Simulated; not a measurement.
Results of a calculation; reference values are marked as such.
Species: the seaborgium ion Sg92+. Configuration: [Ne] 3s2 3p2 (the NIST ground configuration). Code: a radial shooting solver on a logarithmic mesh with Libxc functionals. Model: non-relativistic Kohn-Sham, PBE, spin-polarised, spherical densities, point nucleus; open shells are filled with parallel spins first (spin-orbit coupling, left out, can overturn this in heavy ions); relativity is left out, which matters for an element this heavy.

Normalised radial functions P(r) = r R(r), r in bohr:

| r | 3p down |
|---|---|
| 0.001124 | 0.0149 |
| 0.001395 | 0.0226 |
| 0.001731 | 0.0343 |
| 0.002148 | 0.0516 |
| 0.002666 | 0.0773 |
| 0.003309 | 0.1150 |
| 0.004107 | 0.1697 |
| 0.005138 | 0.2512 |
| 0.006377 | 0.3618 |
| 0.007914 | 0.5122 |
| 0.009822 | 0.7100 |
| 0.01219 | 0.9577 |
| 0.01513 | 1.2474 |
| 0.01878 | 1.5518 |
| 0.0233 | 1.8148 |
| 0.02892 | 1.9447 |
| 0.0359 | 1.8208 |
| 0.04455 | 1.3244 |
| 0.05529 | 0.4032 |
| 0.06862 | -0.8445 |
| 0.08517 | -2.1190 |
| 0.1057 | -2.9856 |
| 0.1312 | -3.0959 |
| 0.1628 | -2.4518 |
| 0.2021 | -1.4595 |
| 0.2508 | -0.6257 |
| 0.3113 | -0.1811 |
| 0.3863 | -0.0325 |

3p down (empty): eigenvalue -13741.7 eV, 1 radial node at r = 0.0596 bohr, <r> = 0.127 bohr, 90 % of the charge inside 0.188 bohr.

The run behind this needed 0.13 s of wall time on one thread (processor not recorded).
